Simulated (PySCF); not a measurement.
Ga(F)2(OH)(SH2) (F₂GaH₃OS), SMILES S.[F][Ga]([OH])[F] (of its parts, which are bonded in the computed structure), neutral, multiplicity 1.

Coordinates come from a PBE0-D3(BJ)/def2-SVP optimisation. The structure was generated by enumeration; whether it is a known compound was not checked. Other conformers were not sampled.

These are TDDFT-M06-2X/def2-SVPD (PySCF) values and carry that method's errors.

Vertical excitations. Gas-phase values at a fixed geometry.

Problem. Estimate the UV-visible absorptions. (The exact figures need the calculation; the answer reports its results.)

Solution. 
```json
[
 {"state": "S1", "energy (eV)": "6.93", "λ (nm)": "179", "f": "0.001", "main pairs": "HOMO→LUMO+1 66 %, HOMO−1→LUMO+1 19 %"},
 {"state": "S2", "energy (eV)": "7.18", "λ (nm)": "173", "f": "0.105", "main pairs": "HOMO→LUMO 70 %"},
 {"state": "S3", "energy (eV)": "7.70", "λ (nm)": "161", "f": "0.021", "main pairs": "HOMO−1→LUMO 38 %, HOMO→LUMO+2 30 %, HOMO→LUMO 15 %"},
 {"state": "S4", "energy (eV)": "8.13", "λ (nm)": "152", "f": "0.067", "main pairs": "HOMO−2→LUMO 36 %, HOMO−1→LUMO 24 %, HOMO→LUMO+2 11 %, HOMO−2→LUMO+2 9 %"},
 {"state": "S5", "energy (eV)": "8.56", "λ (nm)": "145", "f": "0.171", "main pairs": "HOMO→LUMO+3 29 %, HOMO−2→LUMO 19 %, HOMO−1→LUMO 12 %, HOMO−1→LUMO+1 11 %"},
 {"state": "S6", "energy (eV)": "8.73", "λ (nm)": "142", "f": "0.057", "main pairs": "HOMO−1→LUMO+1 44 %, HOMO→LUMO+1 23 %, HOMO→LUMO+3 16 %"},
 {"state": "S7", "energy (eV)": "8.93", "λ (nm)": "139", "f": "0.031", "main pairs": "HOMO→LUMO+2 21 %, HOMO→LUMO+3 16 %, HOMO−2→LUMO 9 %, HOMO→LUMO+7 8 %"},
 {"state": "S8", "energy (eV)": "9.05", "λ (nm)": "137", "f": "0.093", "main pairs": "HOMO−1→LUMO+2 27 %, HOMO→LUMO+4 11 %, HOMO→LUMO+2 8 %, HOMO−2→LUMO+2 7 %"},
 {"state": "S9", "energy (eV)": "9.14", "λ (nm)": "136", "f": "0.018", "main pairs": "HOMO−3→LUMO 55 %, HOMO−3→LUMO+2 13 %, HOMO−3→LUMO+7 8 %"},
 {"state": "S10", "energy (eV)": "9.18", "λ (nm)": "135", "f": "0.010", "main pairs": "HOMO→LUMO+4 30 %, HOMO−1→LUMO+2 17 %, HOMO→LUMO+6 13 %"},
 {"state": "T1", "energy (eV)": "6.61", "λ (nm)": "188", "f": "0", "main pairs": "HOMO→LUMO+1 61 %, HOMO−1→LUMO+1 21 %"},
 {"state": "T2", "energy (eV)": "6.80", "λ (nm)": "182", "f": "0", "main pairs": "HOMO→LUMO 59 %, HOMO→LUMO+2 11 %"},
 {"state": "T3", "energy (eV)": "7.23", "λ (nm)": "172", "f": "0", "main pairs": "HOMO→LUMO+2 30 %, HOMO−1→LUMO 20 %, HOMO→LUMO 15 %, HOMO→LUMO+3 14 %"},
 {"state": "T4", "energy (eV)": "7.49", "λ (nm)": "166", "f": "0", "main pairs": "HOMO−1→LUMO 26 %, HOMO−2→LUMO 20 %, HOMO−1→LUMO+2 16 %, HOMO−2→LUMO+2 8 %"}
]
```
Triplets are in the Tamm–Dancoff approximation, which puts them higher than full response would, so one can lie above its singlet here.
